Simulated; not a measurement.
The numbers below are computed, except where a source is named.
Problem. All-electron atom: Bk8+ in [Xe] 4f14 5d10 5f7 6s1 6p3 (not the ground configuration). Level of theory: non-relativistic Kohn-Sham, PBE, spin-polarised, spherical densities, point nucleus; open shells are filled with parallel spins first (spin-orbit coupling, left out, can overturn this in heavy ions); relativity is left out, which matters for an element this heavy (a radial shooting solver on a logarithmic mesh with Libxc functionals). Some entries of the table are withheld. Estimate them.

| orbital | occ. | eigenvalue (eV) | <r> (bohr) |
|---|---|---|---|
| 1s up | 1 | -112244.9 | 0.01558 |
| 1s down | 1 | -112244.6 | 0.01558 |
| 2s up | 1 | -19768.83 | 0.06509 |
| 2s down | 1 | -19768.61 | 0.06509 |
| 2p up | 3 | -19165.01 | 0.05485 |
| 2p down | 3 | -19164.79 | 0.05485 |
| 3s up | 1 | -5150.019 | 0.1614 |
| 3s down | 1 | -5148.447 | 0.1614 |
| 3p up | 3 | -4851.140 | 0.1528 |
| 3p down | 3 | -4849.661 | 0.1528 |
| 3d up | 5 | -4292.626 | 0.1321 |
| 3d down | 5 | -4291.506 | 0.1321 |
| 4s up | 1 | -1414.932 | 0.3411 |
| 4s down | 1 | -1414.171 | 0.3410 |
| 4p up | 3 | -1274.337 | 0.3395 |
| 4p down | 3 | -1273.523 | 0.3394 |
| 4d up | 5 | -1011.501 | 0.3337 |
| 4d down | 5 | -1010.560 | 0.3336 |
| 4f up | 7 | -645.3396 | 0.3165 |
| 4f down | 7 | -643.9914 | 0.3164 |
| 5s up | 1 | -395.1210 | 0.6926 |
| 5s down | 1 | -389.8154 | 0.6901 |
| 5p up | 3 | -338.6687 | 0.7178 |
| 5p down | 3 | -333.1310 | 0.7147 |
| 5d up | 5 | (1) | (2) |
| 5d down | 5 | (3) | (4) |
| 6s up | 1 | (5) | 1.421 |
| 6s down | 0 | (6) | 1.429 |
| 5f up | 7 | -120.3465 | 0.9909 |
| 6p up | 3 | -118.6067 | 1.522 |
| 5f down | 0 | -113.1181 | 0.9812 |
| 6p down | 0 | -110.7085 | 1.537 |

Solution. 
(1) 5d up eigenvalue (eV): -238.7252
(2) 5d up <r> (bohr): 0.7835
(3) 5d down eigenvalue (eV): -232.6403
(4) 5d down <r> (bohr): 0.7784
(5) 6s up eigenvalue (eV): -137.3446
(6) 6s down eigenvalue (eV): -129.1761

Cost: the run behind this took 0.23 s of wall time on one thread (processor not recorded).
